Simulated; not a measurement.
C3H5ClOSi (`C=C=C(Cl)O[SiH3]`). The species carries charge 0 and has multiplicity 1.

```xyz
11

C     1.287    2.352   -0.803
C     0.922    1.176   -0.391
C     0.580   -0.012    0.017
Cl    1.537   -0.822    1.230
O    -0.467   -0.706   -0.449
Si   -1.462   -1.720    0.427
H     0.938    3.259   -0.315
H     1.953    2.475   -1.653
H    -1.873   -1.066    1.694
H    -2.622   -1.927   -0.467
H    -0.792   -3.010    0.710
```

(1) What are the harmonic wavenumbers in cm⁻¹ at PBE0-D4/def2-TZVP (finite differences of forces, unscaled)? (An estimate is asked.)

(2) Is this a minimum?

(3) Give the ideal-gas thermochemistry at 298.15 K and 1 bar (rigid rotor, harmonic oscillator; point group C1, symmetry number 1).

(4) And at 400, 500, 600, 800 and 1000 K?

(5) Rotational constants (cm⁻¹)?

## Answers

(1) The program gave: 26, 126, 135, 166, 234, 398, 519, 529, 568, 622, 704, 731, 868, 937, 942, 955, 958, 1021, 1103, 1347, 1497, 2098, 2241, 2255, 2269, 3122, 3197.

(2) Yes, all 27 modes are real.

(3) Zero-point energy 176.9 kJ/mol; H(298) − E = 199.8 kJ/mol; entropy 374.4 J/(mol·K), of which translation 168.6, rotation 118.8, vibration 86.9; G(298) − E = 88.1 kJ/mol. Modes under 100 cm⁻¹ are hindered rotations or soft bends, so the harmonic entropy is rough.

(4) 
| T (K) | H − E (kJ/mol) | S (J/mol/K) | G − E (kJ/mol) |
| --- | --- | --- | --- |
| 400 | 213.0 | 412.4 | 48.0 |
| 500 | 228.1 | 445.9 | 5.1 |
| 600 | 244.7 | 476.3 | -41.0 |
| 800 | 281.7 | 529.3 | -141.7 |
| 1000 | 322.3 | 574.5 | -252.2 |

(5) 0.1155, 0.05145, 0.03692.

Wall-clock times of runs on this molecule (11 atoms): PBE0-D4/def2-TZVP relaxation, 2.2 min; PBE0-D4/def2-TZVP vibrational analysis, 3 min. They ran on 4 threads of Arm Neoverse V2 (where recorded). Some hosts were shared with other jobs. The program was a development build.
